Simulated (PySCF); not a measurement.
**Bh⁶²⁺: ionisation energy**

Bh⁶²⁺ [Kr] 4d9 (2D) → Bh⁶³⁺ [Kr] 4d8 (3F), as a difference of total energies. Computed with PySCF 2.14 in an even-tempered Gaussian basis (18 s from 9.8 bohr⁻², ratio 2.5; 14 p from 13 bohr⁻², ratio 2.5; 8 d from 13 bohr⁻², ratio 2.5; 4 f from 61 bohr⁻², ratio 2.7; 3 g from 91 bohr⁻², ratio 2.7), with scalar relativity by spin-free X2C-1e. Correlated levels: outer shells: [Ar] 3d10 frozen; virtual orbitals above 40 to 60 times the deepest correlated orbital energy dropped. The calculations carry no spin-orbit coupling.

```
                method  ionisation energy (eV)
                   UHF                  4350.1
                   LDA                  4351.7
                   PBE                  4351.4
                  PBE0                  4351.7
                r2SCAN                  4351.3
    MP2 (outer shells)                  4350.6
SCS-MP2 (outer shells)                  4350.5
```

Spin-orbit coupling is strong in these open shells (close to jj coupling). The scalar numbers leave it out and a first-order estimate fails, so it can dominate the gap to the real levels.

Breit and QED terms and the two-electron picture change are absent.

For comparison: 4301 ± 15 eV (theoretical estimate listed by NIST; NIST Atomic Spectra Database, ionization energies).
